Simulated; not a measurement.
C IV, 3 electrons, occupied as [He] 2s0.75 3s0.25 (fractional occupations, a model configuration). All-electron calculation, Dirac Kohn-Sham, BLYP, spin-unpolarised, spherical densities, point nucleus. Program: a radial shooting solver on a logarithmic mesh with Libxc functionals.

Normalised radial functions P(r) = r R(r) (large component), r in bohr:

r,2s1/2,3s1/2
0.0131,0.0964,0.0475
0.01639,0.1182,0.0582
0.02067,0.1452,0.0715
0.02586,0.1758,0.0866
0.03235,0.2112,0.1040
0.04047,0.2511,0.1236
0.05063,0.2944,0.1449
0.06335,0.3394,0.1669
0.07989,0.3839,0.1886
0.09995,0.4195,0.2056
0.125,0.4401,0.2148
0.1564,0.4359,0.2113
0.1957,0.3953,0.1890
0.2448,0.3070,0.1421
0.3088,0.1565,0.0633
0.3863,-0.0464,-0.0412
0.4833,-0.2927,-0.1645
0.6046,-0.5521,-0.2855
0.7564,-0.7775,-0.3699
0.9464,-0.9147,-0.3756
1.184,-0.9199,-0.2659
1.493,-0.7804,-0.0258
1.868,-0.5546,0.2754
2.337,-0.3185,0.5377
2.924,-0.1412,0.6490
3.658,-0.0457,0.5701
4.576,-0.0100,0.3683
5.771,-0.0012,0.1626
7.22,-0.0001,0.0489
9.033,0.0000,0.0090

2s1/2: eigenvalue -57.865 eV, 1 radial node at r = 0.369 bohr, <r> = 1.27 bohr, 90 % of the charge inside 1.96 bohr. 3s1/2: eigenvalue -21.766 eV, 2 radial nodes at r = 0.356, 1.52 bohr, <r> = 3.15 bohr, 90 % of the charge inside 4.57 bohr.

Cost: the calculation behind this took 0.04 s of wall time on one thread (processor not recorded).
